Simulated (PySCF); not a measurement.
**Telling isomers of C7H10Cl2Si apart by NMR**

Theory: shieldings: GIAO PBE0/pcSseg-1, geometry from GFN2-xTB, in PySCF 2.14 (no relativistic terms, gas phase, fast rotation and ring inversion assumed for equivalent nuclei, single conformer).

δ = σ(ref) − σ, references computed at the same level: TMS for ¹H (σref 31.72) and ¹³C (σref 186.93). Where no couplings were computed, multiplicities follow the n + 1 count of equivalent neighbours, and m marks all less simple cases (inequivalent or close neighbours, rings, F or P nearby). Shifts are as computed. Against solution values, carbons near 30 ppm lie about +3 ppm off and those near 130 ppm about +5 ppm; carbons on Cl a further +6 ppm. Of 1309 compounds with measured shifts, 239 miss one by over three times the rms of a fit or turn the order of signals round; such compounds aren't used in these exercises. Carbons bonded to Cl come out too deshielded.

(1) Tabulate the signals of `C#C/C=C(\C(Cl)Cl)[SiH](C)C`, `C=C(C)[Si@H](Cl)C1=C(Cl)CC1`, `CC#C/C([SiH3])=C(\C)C(Cl)Cl` and their relative energies.

(2) What is the quickest way to tell C#C/C=C(\C(Cl)Cl)[SiH](C)C from CC#C/C([SiH3])=C(\C)C(Cl)Cl?

(3) What is the quickest way to tell C=C(C)[Si@H](Cl)C1=C(Cl)CC1 from CC#C/C([SiH3])=C(\C)C(Cl)Cl?

(4) What is the quickest way to tell C#C/C=C(\C(Cl)Cl)[SiH](C)C from C=C(C)[Si@H](Cl)C1=C(Cl)CC1?

Results:

(1) 
```json
{"SMILES": "C#C/C=C(\\C(Cl)Cl)[SiH](C)C", "carbon types": "2×C 3×CH 2×CH3", "δC": "168.7, 121.4, 100.0, 86.0, 81.9, -1.3", "δH": "7.16 (s, 1H), 5.75 (d, 1H), 5.16 (sept, 1H), 3.38 (d, 1H), 0.21 (d, 6H)", "E rel. (kcal/mol)": "42.6"}
{"SMILES": "C=C(C)[Si@H](Cl)C1=C(Cl)CC1", "carbon types": "3×C 3×CH2 1×CH3", "δC": "158.7, 152.9, 150.1, 136.8, 41.7, 29.0, 25.1", "δH": "6.21 (br s, 1H), 5.87 (br s, 1H), 5.40 (s, 1H), 2.90 (m, 1H), 2.90 (m, 1H), 2.64 (m, 1H), 2.43 (m, 1H), 2.14 (s, 3H)", "E rel. (kcal/mol)": "0.0"}
{"SMILES": "CC#C/C([SiH3])=C(\\C)C(Cl)Cl", "carbon types": "4×C 1×CH 2×CH3", "δC": "166.2, 118.9, 110.7, 89.5, 87.6, 18.8, 6.4", "δH": "6.29 (s, 1H), 4.38 (s, 3H), 2.52 (s, 3H), 2.33 (s, 3H)", "E rel. (kcal/mol)": "51.0"}
```

Energies are electronic energies at PBE0/pcSseg-1 on these geometries, without zero-point or thermal terms, each for the one conformer computed, which needn't be the lowest.

(2) Count the carbon signals: 6 against 7. The first has an alkene CH at 121.4 ppm, the second a fully substituted alkene carbon (C) at 118.9 ppm. Their most deshielded carbons lie at 168.7 and 166.2 ppm. In the proton spectra the most deshielded non-exchanging signals are 7.16 (s, 1H) and 6.29 (s, 1H).

(3) Both give the same number of carbon signals, but DEPT or the intensities differ. The first has a terminal =CH2 carbon at 136.8 ppm, the second an allylic sp3 CH bonded to 2 Cl at 89.5 ppm. Their most deshielded carbons lie at 158.7 and 166.2 ppm.

(4) Count the carbon signals: 6 against 7. The first has an alkene CH at 121.4 ppm, the second a terminal =CH2 carbon at 136.8 ppm. Their most deshielded carbons lie at 168.7 and 158.7 ppm. In the proton spectra the most deshielded non-exchanging signals are 7.16 (s, 1H) and 6.21 (br s, 1H).

Timing: 3 timed runs behind this (PBE0/pcSseg-1 NMR shielding; inputs of 20 atoms) needed 2.2 to 4.2 min of wall time each, on one thread of Arm Neoverse N1 or Intel Xeon at 2.5 GHz. The hosts were shared, so the times are rough.
